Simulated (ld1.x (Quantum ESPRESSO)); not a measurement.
## Transferability test, RRKJ potential for neptunium (Np)

```json
{
 "Element": "Np (Z = 93)",
 "Generator": "ld1.x (Quantum ESPRESSO) 7.5",
 "Type": "norm-conserving RRKJ (Kleinman–Bylander form)",
 "Functional": "PBE",
 "Relativity": "scalar-relativistic",
 "Frozen core": "[Xe] 4f14 5d10",
 "Valence charge": "15",
 "Reference configuration": "5f4 6s2 6p6 6d1 7s0 7p0 (charge +2)",
 "Partial waves": "6s (bound): rc 1.80 bohr; 6d (bound): rc 3.65 bohr; 5f (bound): rc 1.10 bohr; 6p (bound): rc 2.05 bohr",
 "Local potential": "the p channel",
 "Core correction": "none",
 "rho0": "0.02"
}
```

Energies are relative to the spin-unpolarised reference configuration 5f4 6s2 6p6 6d1 7s0 7p0; without spin polarisation the order of configurations can differ from experiment. Not all tests gave a result: 1 of 7 tests not solved or not reliable. Left out of the table: 5f4 6s2 6p6 6d1 7s0 7p1 (solver errors, printed error -2.0 eV).

Give the all-electron excitation energy and the error of the potential for: 5f4 6s2 6p6 6d1 7s2 7p0; 5f4 6s2 6p6 6d1 7s1 7p0; 5f4 6s2 6p6 6d0 7s0 7p0; 5f4 6s2 6p6 6d0 7s2 7p0; 5f4 6s2 6p6 6d2 7s1 7p0; 5f3 6s2 6p6 6d1 7s2 7p0.

| valence configuration | charge | ΔE all-electron (eV) | error AE − PS (meV) |
| --- | --- | --- | --- |
| 5f4 6s2 6p6 6d1 7s2 7p0 | 0 | -19.071 | +448 |
| 5f4 6s2 6p6 6d1 7s1 7p0 | +1 | -12.254 | +292 |
| 5f4 6s2 6p6 6d0 7s0 7p0 | +3 | 18.348 | +5.5 |
| 5f4 6s2 6p6 6d0 7s2 7p0 | +1 | -13.692 | +614 |
| 5f4 6s2 6p6 6d2 7s1 7p0 | 0 | -16.964 | +217 |
| 5f3 6s2 6p6 6d1 7s2 7p0 | +1 | -9.474 | +888 |

Time and hardware: the calculation behind this needed 2.6 s (wall time) on one thread (processor not recorded).
